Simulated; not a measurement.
Np, configuration [Rn] 5f4 6d1 7s2 (the NIST ground configuration). Method: scalar-relativistic Kohn-Sham, exchange-only LDA, spin-polarised, spherical densities, point nucleus; open shells are filled with parallel spins first (spin-orbit coupling, left out, can overturn this in heavy ions); computed with a radial shooting solver on a logarithmic mesh with Libxc functionals.

Radial electron density D(r) = 4 pi r^2 rho(r):

```
   r/bohr * D(r) (the largest magnitude, 183, reaches the edge; | marks zero)
 0.002885 |                      *
 0.004037 |                              *
 0.005649 |                                    *
 0.007905 |                                       *
  0.01106 |                                      *
  0.01548 |                                   *
  0.02166 |                                     *
  0.03031 |                                               *
  0.04242 |                                                      *
  0.05936 |                                              *
  0.08306 |                                            *
   0.1162 |                                                    *
   0.1626 |                                       *
   0.2276 |                                 *
   0.3185 |                                    *
   0.4457 |                  *
   0.6236 |           *
   0.8727 |        *
    1.221 |   *
    1.709 | *
    2.391 |*
    3.346 *
    4.682 *
    6.552 *
    9.169 *
    12.83 *
```

D(r) has 4 maxima, at r = 0.00836, 0.0417, 0.116, 0.287 bohr, and minima at 0.0170, 0.0737, 0.205 bohr, inside which lie 1.84, 10.84, 30.09 electrons.

Time and hardware: the calculation behind this needed 0.4 s (wall time) on one thread (processor not recorded).
